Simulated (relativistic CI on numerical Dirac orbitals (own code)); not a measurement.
Radial parameters of Ra39+

Calculated at this level of theory: Dirac-Coulomb-Breit CI, separate exchange-only KLI orbitals for each configuration, a model potential for QED, unscaled Slater integrals (own radial code, finite nucleus).

Slater integrals F^k, G^k are unscaled and averaged over j, outside the closed core [Ar] 3d10; ζ comes from projecting the Hamiltonian with its Breit term on Σ l·s of the shell.

- 4s2 4p6 4d10 4f3: F^2(4f,4f) = 324540, F^4(4f,4f) = 212460, F^6(4f,4f) = 155670, ζ(4f) = 25405 cm⁻¹; <r>(4f) = 0.3264, <r^2>(4f) = 0.1213 (bohr units).
- 4s2 4p6 4d9 4f4: ζ(4d) = 130190, F^2(4f,4f) = 324020, F^4(4f,4f) = 212100, F^6(4f,4f) = 155410, F^2(4d,4f) = 289280, F^4(4d,4f) = 188010, G^1(4d,4f) = 297020, G^3(4d,4f) = 204720, G^5(4d,4f) = 150380, ζ(4f) = 25211 cm⁻¹; <r>(4d) = 0.3481, <r^2>(4d) = 0.1387, <r>(4f) = 0.3268, <r^2>(4f) = 0.1216 (bohr units).
- 4s2 4p6 4d10 4f2 5s: F^2(4f,4f) = 327060, F^4(4f,4f) = 214210, F^6(4f,4f) = 156990, ζ(4f) = 25865, G^3(4f,5s) = 41901 cm⁻¹; <r>(4f) = 0.3242, <r^2>(4f) = 0.1196, <r>(5s) = 0.5875, <r^2>(5s) = 0.3853 (bohr units).

Averages of the first 10 configurations, taken without configuration mixing, which lowers the lowest level and can move excited configurations by several eV; other configurations of the list can lie among them:

| Configuration | Parity | States | Average energy above the lowest level (eV) |
| --- | --- | --- | --- |
| 4s2 4p6 4d10 4f3 | odd | 364 | 27.5 |
| 4s2 4p6 4d9 4f4 | even | 10010 | 335.3 |
| 4s2 4p6 4d10 4f2 5s | even | 182 | 346.2 |
| 4s2 4p5 4d10 4f4 | odd | 6006 | 672.3 |
| 4s2 4p6 4d10 4f2 5p | odd | 546 | 464.5 |
| 4s2 4p6 4d10 4f 5s2 | odd | 14 | 679.7 |
| 4s 4p6 4d10 4f4 | even | 2002 | 961.5 |
| 4s2 4p6 4d10 4f 5s 5p | even | 168 | 794.2 |
| 4s2 4p6 4d10 4f2 5d | even | 910 | 603.9 |
| 4s2 4p6 4d9 4f3 5s | odd | 7280 | 650.8 |

The calculation behind this took 2 s (wall time) on one thread (processor not recorded).
